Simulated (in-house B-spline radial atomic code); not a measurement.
Ionisation energies along the 27-electron series, configuration [Ar] 3d9, as differences of self-consistent energies. Dirac energy differences include first-order Breit, QED and recoil terms. NIST's values go from ground level to ground level; the uncertainty of those that are theory runs from under 0.1 % in few-electron ions to several per cent in heavy many-electron ones. Computed with a radial B-spline atomic code at the basis-set limit: Dirac-Hartree-Fock, average of the configuration, finite nuclei.

```tsv
ion	configuration after	ionisation energy (eV)	IE/(q+1)² (eV)	Breit and QED recoil part (eV)	tabulated value (eV)	tabulated kind	computed minus tabulated (eV)
W47+	[Ar] 3d8	4207.1	1.826	-3.3857	4180	semi-empirical	27
Re48+	[Ar] 3d8	4371.1	1.8205	-3.5881	4335	tabulated theory	36
Os49+	[Ar] 3d8	4538.1	1.8152	-3.7983	4501	tabulated theory	37
Ir50+	[Ar] 3d8	4708.3	1.8102	-4.0166	4668	tabulated theory	40
Pt51+	[Ar] 3d8	4881.6	1.8053	-4.2429	4839	tabulated theory	43
Au52+	[Ar] 3d8	5058.1	1.8007	-4.4776	5013	tabulated theory	45
Hg53+	[Ar] 3d8	5237.7	1.7962	-4.7207	5191	tabulated theory	47
Tl54+	[Ar] 3d8	5420.5	1.7919	-4.9723	5371	tabulated theory	50
Pb55+	[Ar] 3d8	5606.5	1.7878	-5.2328	5555	tabulated theory	51
Bi56+	[Ar] 3d8	5795.6	1.7838	-5.5022	5740	tabulated theory	56
Po57+	[Ar] 3d8	5987.8	1.78	-5.7807	5930	tabulated theory	58
At58+	[Ar] 3d8	6183.3	1.7763	-6.0685	6122	tabulated theory	61
Rn59+	[Ar] 3d8	6381.9	1.7728	-6.3655	6318	tabulated theory	64
Fr60+	[Ar] 3d8	6583.7	1.7693	-6.6722	6516	tabulated theory	68
Ra61+	[Ar] 3d8	6788.7	1.7661	-6.9887	6718	tabulated theory	71
Ac62+	[Ar] 3d8	6996.9	1.7629	-7.315	6923	tabulated theory	74
Th63+	[Ar] 3d8	7208.3	1.7598	-7.6514	7130	tabulated theory	78
Pa64+	[Ar] 3d8	7422.9	1.7569	-7.9979	7341	tabulated theory	82
U65+	[Ar] 3d8	7640.7	1.7541	-8.3549	7550	tabulated theory	91
Np66+	[Ar] 3d8	7861.7	1.7513	-8.7224	7770	tabulated theory	92
Pu67+	[Ar] 3d8	8086.0	1.7487	-9.1007	7990	tabulated theory	96
```

Where a p, d or f electron is removed, the computed value is a mean over both j, so part of the spin-orbit splitting enters the gap to the tabulated one, beside averaging over terms, missing correlation and the tabulated value's own uncertainty.

Timing: 42 timed runs behind this took 0.34 to 0.9 s of wall time each (median 0.58 s), on one thread (processor not recorded).
